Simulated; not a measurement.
Species: Th77+. Configuration: [Ne] 3s2 3p1. All-electron calculation, Dirac Kohn-Sham, exchange-only PBE, spin-unpolarised, spherical densities, finite nucleus; open shells fill j = l - 1/2 first; Fermi nuclear charge, rms radius 5.7848 fm. Program: a radial shooting solver on a logarithmic mesh with Libxc functionals.

Unscreened Slater integrals over Kohn-Sham orbitals (eV). Large and small components are both included. Empty in this configuration: 3p3/2.

F0(3p1/2,3p1/2): 186.92
F0(3p1/2,3s1/2): 179.24
G1(3p1/2,3s1/2): 108.46
F0(3p1/2,2p3/2): 242.14
G2(3p1/2,2p3/2): 27.205
F0(3p1/2,2p1/2): 253.09
G0(3p1/2,2p1/2): 31.209
F0(3p1/2,3p3/2): 176.40
G2(3p1/2,3p3/2): 81.659
F0(3s1/2,3s1/2): 173.26
F0(3s1/2,2p3/2): 225.12
G1(3s1/2,2p3/2): 23.643
F0(3s1/2,2p1/2): 233.39
G1(3s1/2,2p1/2): 24.251
F0(3s1/2,3p3/2): 170.34
G1(3s1/2,3p3/2): 109.03
F0(2p3/2,2p3/2): 438.76
F2(2p3/2,2p3/2): 208.59
F0(2p3/2,2p1/2): 477.51
G2(2p3/2,2p1/2): 198.34
F0(2p3/2,3p3/2): 222.15
F2(2p3/2,3p3/2): 59.921
G0(2p3/2,3p3/2): 24.339
G2(2p3/2,3p3/2): 26.729
F0(2p1/2,2p1/2): 533.06
F0(2p1/2,3p3/2): 230.60
G2(2p1/2,3p3/2): 25.860
F0(3p3/2,3p3/2): 168.02
F2(3p3/2,3p3/2): 82.794

Cost: the run behind this took 0.04 s of wall time on one thread (processor not recorded).
